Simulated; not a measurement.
Program: an electronic-structure code. Geometries: PBE0-D4/def2-TZVP. ΔE: electronic, gas phase. CCSD(T)/CBS adds triple-zeta CCSD(T) − MP2 to the extrapolated MP2 energy (def2 sets, frozen cores). This one scheme is used for every species. Functionals use def2-TZVPP. One conformer a species, not always the lowest.

Consider the cleavage of the Si–Si bond: `N[SiH2][SiH](N)Cl` + CH₃SH → `CS[SiH](N)Cl` + `N[SiH3]`.

```tsv
species	BLYP energy (Eh)
`N[SiH2][SiH](N)Cl`	-1153.03900
CH₃SH	-438.69879
`CS[SiH](N)Cl`	-1244.48858
`N[SiH3]`	-347.27160
```

(1) Work out ΔE.

Largest T1 diagnostic among the species: 0.011.

## Answers

(1) ΔE = (-1244.48858) + (-347.27160) − (-1153.03900) − (-438.69879) = -0.02239 Eh = -58.8 kJ/mol. CCSD(T)/CBS gives -70.1 kJ/mol.

At CCSD(T), def2-SVP lies +6.0 kJ/mol from the extrapolated value and def2-TZVPP +2.1 kJ/mol. Leaving LDA and LC-ωPBE aside and taking each functional with its dispersion term where it has one, the values, not all of them listed here, spread over 14.9 kJ/mol, from ωB97M-V to PBE-D4. LDA lies −4.1 kJ/mol from PBE without D4.

Wall times of runs on species here (6 to 12 atoms): PBE-D4/def2-TZVPP single point (4 runs), 0.4 to 2.8 s each; PBE0-D4/def2-TZVP vibrational analysis (4 runs), 7.5 s to 2.7 min each. They ran on 4 threads of Arm Neoverse V2 or Intel Xeon 6975P-C. The hosts were shared, and the program was a development build.
